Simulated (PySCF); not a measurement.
C5H7FSi.
SMILES with atom numbers: `[CH:1]#[C:2][Si@@H:3]1[CH2:4][CH2:5][C@@H:6]1[F:7]`

NICS is the negative of the GIAO shielding at a point without a nucleus: at the ring centre (0) and 1 Å above and below it (1); zz is the component along the ring normal. Level: GIAO PBE0/pcSseg-1 (PySCF, non-relativistic, gas phase) on the GFN2-xTB geometry, one conformer.

Ring bond lengths (Å), with Mayer bond orders in brackets: Si3–C4 1.917 (0.93), C4–C5 1.543 (1.00), C5–C6 1.537 (0.99), C6–Si3 1.938 (0.85).

Question: Give the NICS values of each ring in ppm.

Answer: 
| ring | type | NICS(0) | NICS(1), two faces | NICS(1)zz, two faces | rms pucker (Å) | centre to ring atoms, mean (Å) |
| --- | --- | --- | --- | --- | --- | --- |
| Si3–C4–C5–C6 | 4-membered ring with Si; formal bonds all single | -0.1 | -2.9 / 0.2 | 0.4 / 5.8 | 0.09 | 1.22 |

Question: What do they say, and how far can they be read as aromaticity?

Answer: 
- Si3–C4–C5–C6: mean NICS(1)zz 3.1 ppm, deshielded. Si3, C4, C5, C6 have four or more neighbours; no verdict on aromaticity is drawn. The two faces differ by 5.4 ppm, so no symmetry operation interchanges them.

Question: Give the inner angles of the rings and the Hirshfeld charges of the ring atoms.

Answer: 
- Si3–C4–C5–C6: Si3 75.3° (+0.385 e), C4 91.6° (-0.160 e), C5 99.7° (-0.080 e), C6 91.0° (-0.023 e); sum 357.5° against 360° for a flat convex ring.

The PBE0/pcSseg-1 NMR shielding run behind this (14 atoms in its input) took 43 s (wall time) on one thread of Arm Neoverse N1, with a peak memory of 0.74 GiB. The host was shared with other jobs.
